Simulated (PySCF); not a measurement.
**Structure from 2D NMR**

Compound of formula C6H12OSi. Correlations simulated from computed shifts and the bond graph:

HSQC (one-bond C–H):
| δH | δC |
| --- | --- |
| 12.54 | 254.2 |
| 5.98 | 133.1 |
| 5.44 | 133.1 |
| 2.01 | 25.5 |
| 0.35 | -5.3 |

COSY cross peaks (H two or three bonds apart, from the bond graph; peaks can be absent where the dihedral angle is near 90°):
| δH | δH |
| --- | --- |
| 5.98 | 5.44 |

HMBC (two and three bonds, from the bond graph):
| δH | δC |
| --- | --- |
| 12.54 | 153.0, -5.3 |
| 5.98 | 153.0, 25.5 |
| 5.44 | 153.0, 25.5 |
| 2.01 | 153.0, 133.1 |
| 0.35 | 254.2, 153.0, -5.3 |

Carbons without hydrogens: δ 153.0.

Calculated, not measured (PySCF 2.14): shieldings: GIAO PBE0/pcSseg-1, structure optimised with GFN2-xTB. No solvent model, non-relativistic, fast rotation and ring inversion assumed for equivalent nuclei, a single conformation.

Referencing at the same level of theory: TMS for 1H, 13C.

Exchangeable hydrogens are left out of these lists.

Question: Assemble the structure.

Answer: SMILES C=C(C)[Si](C)(C)C=O.

Mapped SMILES: `[CH2:1]=[C:2]([CH3:3])[Si:4]([CH3:5])([CH3:6])[CH:7]=[O:8]`; H(Xn) means a hydrogen on atom n. Ha(C1) is cis to C3; Hb(C1) is trans to C3.

δC 254.2 is C7, a carbonyl carbon (δH 12.54). δC 153.0 is C2, a fully substituted alkene carbon. δC 133.1 is C1, a terminal =CH2 carbon (δH 5.98, 5.44). δC 25.5 is C3, an allylic methyl carbon (δH 2.01). δC -5.3 is C5/C6, a methyl carbon bonded to Si (δH 0.35). HMBC from δH 12.54 reaches the proton-free carbon C2. HMBC from δH 5.98 reaches the proton-free carbon C2. HMBC from δH 5.44 reaches the proton-free carbon C2. HMBC from δH 2.01 reaches the proton-free carbon C2. COSY links 5.98–5.44.

The shifts were computed for this structure.

Shifts are as computed. Against solution values, carbons near 30 ppm lie about +3 ppm off and those near 130 ppm about +5 ppm. Of 1309 compounds with measured shifts, 239 miss one by over three times the rms of a fit or turn the order of signals round; such compounds aren't used in these exercises.

Timing: the PBE0/pcSseg-1 NMR shielding run behind this (20 atoms in its input) took 70 s on one thread of Arm Neoverse N1, with a peak memory of 0.91 GiB. The host was shared with other jobs, which can slow a run.
